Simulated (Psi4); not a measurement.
Psi4 was given this input:
```
memory 2 GB

molecule {
0 1
  C    -0.00604581   -0.01973681    0.79649833
  Cl    0.02437646    1.44500139   -0.18764625
  Cl   -0.03989493   -1.47203477   -0.18079849
  H    -0.88654158    0.01902694    1.39006435
  H     0.88962383    0.02744758    1.37029766
}

set basis sto-3g

optimize('b3lyp')
print_variables()
```

Predict the total energy at the end of the optimisation from B3LYP/STO-3G (Psi4).

-949.1949 Eh

What nuclear repulsion energy does B3LYP/STO-3G give?

129.5709 Eh

Estimate the dipole moment that B3LYP/STO-3G returns for this input.

2.09 D
